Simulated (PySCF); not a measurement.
# Static response to an electric field

Species: (Me2Al-mu-OMe)2, C6H18Al2O2.
Geometry (PBE0-D3(BJ)/def2-SVP, Å), atoms numbered from 1 in this order:
```
atom  x, y, z in Å
Al1   -0.4155   -0.7000   -1.1789
C2    -1.6261    0.3026   -2.3504
C3     0.1833   -2.5172   -1.6023
O4    -0.9096   -0.5112    0.6149
C5    -2.0806   -0.9209    1.2733
Al6    0.4306    0.6576    1.1918
C7    -0.2787    2.4681    1.4454
C8     1.6441   -0.1792    2.4837
O9     0.9932    0.3659   -0.5667
C10    2.1239    0.8530   -1.2420
H11   -2.5837   -0.2236   -2.5069
H12   -1.1942    0.4598   -3.3540
H13   -1.8633    1.2979   -1.9385
H14   -0.6651   -3.2155   -1.7067
H15    0.8488   -2.9241   -0.8229
H16    0.7335   -2.5586   -2.5583
H17   -2.9005   -0.2002    1.1146
H18   -1.8997   -1.0122    2.3562
H19   -2.4048   -1.9067    0.9030
H20   -0.8686    2.5537    2.3745
H21    0.5237    3.2222    1.5194
H22   -0.9357    2.7713    0.6130
H23    1.9274   -1.2009    2.1808
H24    1.1922   -0.2494    3.4883
H25    2.5774    0.3971    2.6073
H26    1.9428    1.8657   -1.6395
H27    2.9906    0.8921   -0.5625
H28    2.3848    0.1896   -2.0819
```

Level: B3LYP/def2-SVPD (PySCF), static field, nuclei fixed, core orbitals frozen in the response. The polarisability tensor in these axes (au):

```
x   128.69  -2.26   2.40
y    -2.26 130.65   1.50
z     2.40   1.50 130.05
```

Problem. Give the principal values, the mean and the anisotropy Δα = √{½[(α1 − α2)² + (α2 − α3)² + (α1 − α3)²]}.

Solution. Principal values 125.47, 131.78 and 132.15 au; mean 129.80 au = 19.23 Å³ = 21.40 × 10⁻⁴⁰ C²·m²/J; Δα = 6.51 au (5 % of the mean).

Problem. What is the dipole moment?

Solution. 0.08 D at this geometry.

Problem. What depolarisation ratio follows for Rayleigh scattering of linearly polarised light, taking the static tensor?

Solution. ρ = 3Δα²/(45ᾱ² + 4Δα²) = 127.0/(758150 + 169.4) ≈ 0.000168.

Problem. Form Σ f/ω² (atomic units) for the 15 lowest TDDFT singlets, given as eV and f, and set it beside the mean polarisability, which is this sum over all singlets: 5.73, 0.0717; 6.01, 0.0005; 6.20, 0.0000; 6.45, 0.0000; 6.52, 0.0000; 6.73, 0.0633; 6.88, 0.0442; 6.97, 0.0003; 7.17, 0.0570; 7.18, 0.0044; 7.24, 0.0000; 7.27, 0.0235; 7.42, 0.0000; 7.44, 0.0002; 7.49, 0.0000.

Solution. They add up to 4.57 au, 3.5 % of the 129.80 au; the largest single term is 1.62 au, from the state at 5.73 eV. Terms in order: 1.62, 0.01, 0.00, 0.00, 0.00, 1.03, 0.69, 0.00, 0.82, 0.06, 0.00, 0.33, 0.00, 0.00, 0.00 au. Higher excitations give the rest. The strengths listed sum to 0.265.

Problem. Give the eigenvalues of the traceless quadrupole moment Θ = ½Σq(3rr − r²1), origin at the centre of nuclear charge.

Solution. -10.72, -9.45, 20.17 D·Å. The values depend on the origin, since the dipole doesn't vanish. The electronic extent ⟨r²⟩ about the same centre is 2208 bohr², a root-mean-square distance of 2.54 Å for the 96 electrons.

Problem. What molar refraction does this α imply?

Solution. Lorentz–Lorenz: R = (4π/3)N_A α = 2.5225 cm³/(mol·Å³) × 19.23 Å³ = 48.5 cm³/mol, in the limit of long wavelengths.

Problem. Find the Langevin capture rate constant for NO+ (29.998 u) meeting this molecule (176.094 u), k = 2.342 × 10⁻⁹ cm³/s × √(α in Å³ / reduced mass in u).

Solution. The reduced mass is 25.63 u, so k = 2.03 × 10⁻⁹ cm³/s.

The structure is a single PBE0-D3(BJ)/def2-SVP conformer in the gas phase; no vibrational or solvent corrections.

These values come from a run that also computed excited states. Hardware: Intel Xeon 6975P-C, 2 threads, shared host with 192 logical CPUs at a one-minute load of 80. Cost: 90 s wall, 3.3 min CPU (with the writing of density and orbital grids), 2.1 GiB resident at most.
